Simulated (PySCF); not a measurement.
**AtCl, PBE0: how much the basis matters**

PySCF, UKS reference; singlet, unpaired electrons none; De to At + Cl without counterpoise correction.

| basis | relativity | functions | Re (Å) | ωe (cm⁻¹) | De (eV) | μ (D) |
| --- | --- | --- | --- | --- | --- | --- |
| def2-SVP | scalar-relativistic core potentials | 44 | 2.459 | 356 | 2.14 | -2.07 |
| cc-pVTZ-PP/cc-pV(T+d)Z | scalar-relativistic core potentials | 78 | 2.410 | 370 | 2.32 | -1.80 |
| def2-TZVPP | scalar-relativistic core potentials | 92 | 2.407 | 368 | 2.34 | -1.82 |

Q: How does each smaller set differ from the one with most functions, def2-TZVPP?

A: def2-SVP: +5.2 pm, -3.3 % in ωe, -0.20 eV in De; cc-pVTZ-PP/cc-pV(T+d)Z: +0.3 pm, +0.5 % in ωe, -0.02 eV in De. All at PBE0; the set with most functions is neither the basis-set limit nor always the best.

A positive dipole means At(−)Cl(+). Spin–orbit coupling is left out, which matters for elements this heavy, above all for dissociation energies.
